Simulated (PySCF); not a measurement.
## Proton affinity (−ΔH): calculation against experiment

Energies: ωB97X-D3(BJ)/def2-TZVP (PySCF, density fitting, integration grid level 2) on PBE0-D3(BJ)/def2-SVP structures. Zero-point and thermal terms (298.15 K, 1 bar) come from unscaled PBE0-D3(BJ)/def2-SVP harmonic frequencies, with soft modes damped to free rotors in the entropy.

```jsonl
{"molecule": "1,2-difluorobenzene, Fc1ccccc1F (C6H4F2)", "computed / kJ/mol": "751", "measured / kJ/mol": "731", "difference": "19"}
{"molecule": "phosphorous acid, OP(O)O (H3O3P)", "computed / kJ/mol": "896", "measured / kJ/mol": "821", "difference": "75"}
{"molecule": "N,N-dimethylformamide, CN(C)C=O (C3H7NO)", "computed / kJ/mol": "891", "measured / kJ/mol": "888", "difference": "4"}
```

Measured values: NIST Chemistry WebBook, evaluated or the median of agreeing entries. Evaluated proton affinities, basicities and acidities carry uncertainties of about 8 kJ/mol, some more. Mean signed difference 32.6 kJ/mol, mean absolute 32.6 kJ/mol, over these rows.

phosphorous acid: the gap is larger than usual, and may come from another state, site, conformer or species, from the functional or basis, or from an outlying measurement.

Question: What do calculation and experiment give for isobutyl mercaptan, `CC(C)CS` (C4H10S)?

Answer: Computed 815 kJ/mol, measured 803 kJ/mol.

Differences come from unrounded values, so a last digit can differ from that of the printed terms.

Cost: 4 timed runs behind this (inputs of 7 to 15 atoms) needed 1.9 to 32 min of wall time each, on one thread of various AMD EPYC and Arm Neoverse processors. The hosts were shared with other jobs.
